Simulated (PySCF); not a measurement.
Species: C6H8S2.
Numbering: `[CH:1]#[C:2][CH:3]1[S:4][CH2:5][CH2:6][CH2:7][S:8]1` (hydrogens: H9 on C1; H10 on C3; H11, H12 on C5; H13, H14 on C6; H15, H16 on C7)

Structure optimised with GFN2-xTB, isolated species.

Question: List the bond lengths, angles and torsions at this level.

Answer: 
```tsv
bond	length (bohr)	order
C1≡C2	2.265	triple
C2–C3	2.707	single
C3–S4, C3–S8	3.470	single
S4–C5, C7–S8	3.443	single
C5–C6, C6–C7	2.875	single
C1–H9	1.982	single
C3–H10	2.061	single
C5–H11, C7–H16	2.063	single
C5–H12, C7–H15	2.058	single
C6–H13	2.065	single
C6–H14	2.067	single
```

Bonds in one row agree within 0.02 bohr and their mean is given. Orders are formal, as drawn. A selection of angles:
```tsv
angle	degrees
C2–C1–H9	176.0
C1–C2–C3	174.4
C2–C3–S4	111.3
C2–C3–H10	111.7
S4–C3–S8	111.2
S4–C3–H10	105.6
C3–S4–C5	98.3
S4–C5–C6	112.3
S4–C5–H11	107.7
S4–C5–H12	104.8
C6–C5–H11	111.4
C6–C5–H12	110.9
H11–C5–H12	109.5
C5–C6–C7	112.5
C5–C6–H13	109.5
C5–C6–H14	108.5
H13–C6–H14	108.3
```

Dihedral angles: C2–C3–S4–C5 62° (synclinal); C3–S4–C5–C6 62° (synclinal); S4–C5–C6–C7 -70° (synclinal); C5–C6–C7–S8 70° (synclinal); C6–C7–S8–C3 -62° (synclinal); C2–C3–S8–C7 -62° (synclinal).

Of the pairs four or more bonds apart, C2···H11 is among the closest relative to their van der Waals radii: 2.69 Å, 93 % of the sum of Bondi's values. The 6-membered ring C3–S4–C5–C6–C7–S8 has internal angles of 98.3° to 112.5°; it is puckered, 0.31 Å rms from its mean plane, widest ring torsion 70°. The C–C distances run from 1.199 Å (C1≡C2, drawn triple) to 1.522 Å (C6–C7, drawn single), a spread of 0.323 Å. S4 (sulfide sulfur) is bent (angle 98.3°).

Point group: Cs (every atom within 0.08 Å of its image). GFN2-xTB frequencies: not computed here. The numbers are those of one conformer.

The TDDFT CAM-B3LYP/def2-SVPD run behind this (16 atoms in its input) took 1.7 min of wall time on one thread of Arm Neoverse V1, with a peak memory of 1 GiB. The host was shared with other jobs.
